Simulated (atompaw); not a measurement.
## Which change was made? (Am, PAW (atompaw))

```json
{"Element": "Am", "Generator": "atompaw 4.2.0.5", "Type": "PAW", "Functional": "PBE", "Relativity": "scalar-relativistic", "Frozen core": "[Xe] 4f14 5d10", "Valence charge": "17", "Reference configuration": "5f6 6s2 6p6 6d1 7s2 7p0", "Partial waves": "6s (bound): rc 2.20 bohr; 7s (bound): rc 2.15 bohr; 6p (bound): rc 2.55 bohr; 7p (bound, empty): rc 2.90 bohr; 6d (bound): rc 2.90 bohr; 6d channel at 0.25 Ry: rc 2.90 bohr; 5f (bound): rc 2.90 bohr; 5f channel at -0.1 Ry: rc 2.90 bohr", "Local potential": "bessel scheme, radius 2.45 bohr", "Core correction": "smooth core density matched at 2.35 bohr", "Augmentation charge": "sinc compensation charge, radius 2.55 bohr; PAW radius 2.90 bohr; waves and projectors: custom rrkj vanderbiltortho"}
```

Cutoffs, loose and tight: the cutoffs (Ry, on a coarse ladder) from which the occupation-weighted sum of valence levels, in a spherical-Bessel basis at the reference potential, stays within 10 and 1 mRy of its value at 400 Ry. They see the waves, projectors and local potential, not the compensation charge or the core.

The base gives: outcome: generated; cutoff, loose: 18 Ry; cutoff, tight: 25 Ry; bound ghosts: none.

**Question.** After one change the result is: outcome: generated; cutoff, loose: 25 Ry; cutoff, tight: 40 Ry; bound ghosts: none. Which change was it?
A. all radii scaled by about 1.27 (s 2.80, p 3.24, d 3.70, f 3.70 bohr); local potential bessel scheme, radius 3.12 bohr; augmentation sinc compensation charge, radius 3.24 bohr; PAW radius 3.70 bohr; waves and projectors: custom rrkj vanderbiltortho; core correction smooth core density matched at 3.00 bohr
B. all radii scaled by about 1.08 (s 2.38, p 2.76, d 3.14, f 3.14 bohr); local potential bessel scheme, radius 2.64 bohr; augmentation sinc compensation charge, radius 2.76 bohr; PAW radius 3.14 bohr; waves and projectors: custom rrkj vanderbiltortho; core correction smooth core density matched at 2.54 bohr
C. all radii scaled by about 0.76 (s 1.66, p 1.94, d 2.20, f 2.20 bohr); local potential bessel scheme, radius 1.86 bohr; augmentation sinc compensation charge, radius 1.94 bohr; PAW radius 2.20 bohr; waves and projectors: custom rrkj vanderbiltortho; core correction smooth core density matched at 1.78 bohr
D. all radii scaled by about 0.83 (s 1.82, p 2.12, d 2.40, f 2.40 bohr); local potential bessel scheme, radius 2.04 bohr; augmentation sinc compensation charge, radius 2.12 bohr; PAW radius 2.40 bohr; waves and projectors: custom rrkj vanderbiltortho; core correction smooth core density matched at 1.94 bohr

**Answer.** D. The others give: all radii scaled by about 1.08 (s 2.38, p 2.76, d 3.14, f 3.14 bohr); local potential bessel scheme, radius 2.64 bohr; augmentation sinc compensation charge, radius 2.76 bohr; PAW radius 3.14 bohr; waves and projectors: custom rrkj vanderbiltortho; core correction smooth core density matched at 2.54 bohr → outcome: generated; cutoff, loose: 15 Ry; cutoff, tight: 21 Ry; bound ghosts: none | all radii scaled by about 0.76 (s 1.66, p 1.94, d 2.20, f 2.20 bohr); local potential bessel scheme, radius 1.86 bohr; augmentation sinc compensation charge, radius 1.94 bohr; PAW radius 2.20 bohr; waves and projectors: custom rrkj vanderbiltortho; core correction smooth core density matched at 1.78 bohr → outcome: generated; cutoff, loose: 30 Ry; cutoff, tight: 45 Ry; bound ghosts: none | all radii scaled by about 1.27 (s 2.80, p 3.24, d 3.70, f 3.70 bohr); local potential bessel scheme, radius 3.12 bohr; augmentation sinc compensation charge, radius 3.24 bohr; PAW radius 3.70 bohr; waves and projectors: custom rrkj vanderbiltortho; core correction smooth core density matched at 3.00 bohr → outcome: generated; cutoff, loose: 10 Ry; cutoff, tight: 15 Ry; bound ghosts: none.

Cost: 5 timed runs behind this took 15 to 17 s of wall time each (median 15 s), on one thread (processor not recorded).
